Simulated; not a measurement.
Species: the samarium ion Sm3+. Configuration: [Xe] 4f4.5 6s0.5 (fractional occupations, a model configuration). Calculated with a radial shooting solver on a logarithmic mesh with Libxc functionals: scalar-relativistic Kohn-Sham, MS2 meta-GGA, spin-polarised, spherical densities, finite nucleus; open shells are filled with parallel spins first (spin-orbit coupling, left out, can overturn this in heavy ions); meta-GGA in the generalised Kohn-Sham scheme; Fermi nuclear charge, rms radius 5.0819 fm.

Local quantities along the radius. ELF = 1/(1 + alpha^2) is the electron localisation function; alpha = (tau - tau_W)/tau_unif compares the Pauli kinetic energy density with that of the uniform gas (summed over spins); -r V(r) is the screened charge that the Kohn-Sham potential of spin up presents (atomic units); r v_xc is r times the local exchange-correlation potential of spin up (hartree bohr, multiplicative part alone). tau is taken from the large components.

r (bohr)	ELF	alpha	-r V(r)	r v_xc
0.001474	0.999	0.02486	61.52	-0.1235
0.001703	0.999	0.02558	61.45	-0.1366
0.001982	0.999	0.02662	61.35	-0.1524
0.002308	0.999	0.02801	61.24	-0.1703
0.002687	0.999	0.02983	61.10	-0.1906
0.003103	0.999	0.03207	60.96	-0.2121
0.003612	0.999	0.03513	60.79	-0.2374
0.004205	0.998	0.03916	60.59	-0.2656
0.004856	0.998	0.04419	60.36	-0.2950
0.005653	0.997	0.05129	60.10	-0.3291
0.006581	0.996	0.06102	59.79	-0.3666
0.007601	0.995	0.07380	59.46	-0.4057
0.008849	0.991	0.09299	59.06	-0.4515
0.0103	0.986	0.1213	58.61	-0.5036
0.01199	0.974	0.1641	58.11	-0.5639
0.01385	0.951	0.2265	57.57	-0.6273
0.01612	0.902	0.3293	56.91	-0.6758
0.01877	0.806	0.4912	56.01	-0.5606
0.02168	0.659	0.7196	54.91	-0.2863
0.02524	0.483	1.034	54.19	-0.5416
0.02938	0.360	1.333	53.12	-0.5619
0.03393	0.324	1.443	51.99	-0.5775
0.0395	0.373	1.295	50.68	-0.6146
0.04598	0.497	1.007	49.26	-0.6793
0.05353	0.637	0.7557	47.84	-0.8892
0.06182	0.724	0.6181	46.30	-1.010
0.07197	0.745	0.5852	44.43	-1.022
0.08378	0.684	0.6793	42.28	-0.8709
0.09676	0.544	0.9164	40.27	-0.8557
0.1126	0.383	1.268	38.12	-0.9192
0.1311	0.338	1.399	35.79	-0.9343
0.1514	0.434	1.142	33.52	-0.9975
0.1763	0.613	0.7953	31.22	-1.229
0.2053	0.732	0.6052	28.90	-1.445
0.2389	0.740	0.5923	26.32	-1.349
0.276	0.606	0.8055	23.72	-1.007
0.3213	0.323	1.447	21.49	-1.096
0.374	0.214	1.914	19.11	-1.042
0.4319	0.375	1.291	17.02	-1.167
0.5028	0.649	0.7352	15.03	-1.461
0.5854	0.741	0.5906	13.05	-1.600
0.676	0.693	0.6659	11.08	-1.379
0.787	0.522	0.9561	9.425	-1.263
0.9162	0.342	1.386	8.101	-1.213
1.067	0.317	1.468	6.969	-1.151
1.232	0.454	1.096	6.094	-1.126
1.434	0.641	0.7485	5.452	-1.198
1.669	0.695	0.6618	4.786	-1.046
1.928	0.610	0.8004	4.408	-0.9847
2.245	0.376	1.290	4.033	-0.8072
2.613	0.163	2.262	3.787	-0.6701
3.018	0.116	2.763	3.652	-0.5916
3.513	0.209	1.946	3.547	-0.5198
4.09	0.480	1.041	3.474	-0.4636
4.761	0.783	0.5265	3.276	-0.2729
5.499	0.900	0.3326	3.264	-0.2633
6.401	0.947	0.2354	3.209	-0.2091
7.452	0.960	0.2053	3.121	-0.1207

On this mesh the ELF has minima near r = 0.034, 0.13, 0.37, 1.1, 3.0 bohr, which separate the shells, and maxima near 0.072 (0.74), 0.24 (0.74), 0.59 (0.74), 1.7 (0.70).

Run time: the calculation behind this needed 0.29 s of wall time on one thread of Arm Neoverse N1. The host was shared with other jobs.
